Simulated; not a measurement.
Results of a calculation; reference values are marked as such.
The actinium ion Ac83+, configuration 1s1 2s2 2p2 3s1 (not the ground configuration). Level of theory: scalar-relativistic Kohn-Sham, PBE, spin-polarised, spherical densities, point nucleus; open shells are filled with parallel spins first (spin-orbit coupling, left out, can overturn this in heavy ions) (a radial shooting solver on a logarithmic mesh with Libxc functionals).

Local quantities along the radius. ELF = 1/(1 + alpha^2) is the electron localisation function; alpha = (tau - tau_W)/tau_unif compares the Pauli kinetic energy density with that of the uniform gas (summed over spins). tau is taken from the large components.

```
   r/bohr * ELF (the largest magnitude, 1, reaches the edge; | marks zero)
0.0006953 |                                                      *
 0.000863 |                                                      *
 0.001063 |                                                      *
 0.001319 |                                                      *
 0.001624 |                                                      *
 0.002015 |                                                      *
 0.002481 |                                                      *
 0.003079 |                                                      *
 0.003791 |                                                      *
 0.004668 |                                                      *
 0.005793 |                                                      *
 0.007132 |                                                     *
 0.008852 |                                                    *
   0.0109 |                                                 *
  0.01353 |                                       *
  0.01665 |                       *
  0.02067 |             *
  0.02545 |               *
  0.03133 |                            *
  0.03889 |                                          *
  0.04788 |                                               *
  0.05942 |                                             *
  0.07316 |                              *
   0.0908 |        *
   0.1118 |         *
   0.1387 |                                      *
   0.1708 |                                                    *
   0.2103 |                                                      *
    0.261 |                                                      *
   0.3214 |                                                      *
   0.3989 |                                                      *
```

On this mesh the ELF has minima near r = 0.023, 0.10 bohr, which separate the shells, and maxima near 0.054 (0.87).

Timing: the run behind this took 0.1 s on one thread (processor not recorded).
